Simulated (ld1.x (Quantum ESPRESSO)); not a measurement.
PBE PAW dataset for Ta, scalar-relativistic all-electron reference.

```
Element                 : Ta (Z = 73)
Generator               : ld1.x (Quantum ESPRESSO) 7.5
Type                    : PAW
Functional              : PBE
Relativity              : scalar-relativistic
Frozen core             : [Kr] 4d10
Valence charge          : 27
Reference configuration : 4f14 5s2 5p6 5d3 6s1 6p1
Partial waves           : 5s (bound): rcut 1.70, rcutus 2.10 bohr; 6s (bound): rcut 1.70, rcutus 2.10 bohr; 5p (bound): rcut 1.95, rcutus 2.05 bohr; 6p (bound): rcut 1.95, rcutus 2.05 bohr; 5d (bound): rcut 2.60, rcutus 3.20 bohr; 5d channel at 1.55 Ry: rcut 2.60, rcutus 3.20 bohr; 4f (bound): rcut 0.50, rcutus 0.60 bohr; 4f channel at -0.7 Ry: rcut 0.50, rcutus 0.60 bohr
Local potential         : all-electron potential smoothed inside 0.65 bohr (lloc = -1)
Core correction         : Bessel-smoothed model core, default radius (core density twice the valence density)
Augmentation charge     : PSQ, radius 0.50 bohr
```

All-electron outer shells of the reference configuration (PBE, scalar-relativistic, ld1.x):

```
shell  level (eV)  outermost node (bohr)  outermost maximum (bohr)
   4p     -402.46                   0.24                      0.45
   4d     -223.72                   0.22                      0.46
   5s      -74.53                   0.54                      0.98
   5p      -40.93                   0.58                      1.13
   4f      -26.23                      –                      0.44
   6s       -6.41                   1.32                      2.74
   5d       -4.89                   0.65                      1.56
   6p       -2.10                   1.59                      3.75
```

Results:

| Quantity | Value |
| --- | --- |
| Ghost test | ghost state, extra bound levels that the all-electron valence spectrum of the same l lacks: d at -63.6 eV (s, p not tested); a true bound ghost makes a file unfit for plane-wave use (spherical-Bessel basis up to 400 Ry, 20 bohr box) |
| Configuration tests | test run stopped at test 5 of 7 (negative rho) |
| Lowest eigenvalue of the overlap operator | -0.64 (p channel); it is negative, so in a basis up to 400 Ry S is not positive definite and the file is unfit for use |
| Density cutoff estimated by the generator | 2604 Ry |

Note: ghost state, extra bound levels that the all-electron valence spectrum of the same l lacks: d at -63.6 eV (s, p not tested). A true bound ghost makes a file unfit for plane-wave use. Its overlap operator is not positive definite in a basis up to 400 Ry (lowest eigenvalue s -0.31, p -0.64), so the file is unfit for use: the generalised eigenproblem breaks down once the basis is large enough, and its test numbers describe a broken file.

Generation and tests took about 2.6 s on one core of a shared server CPU.
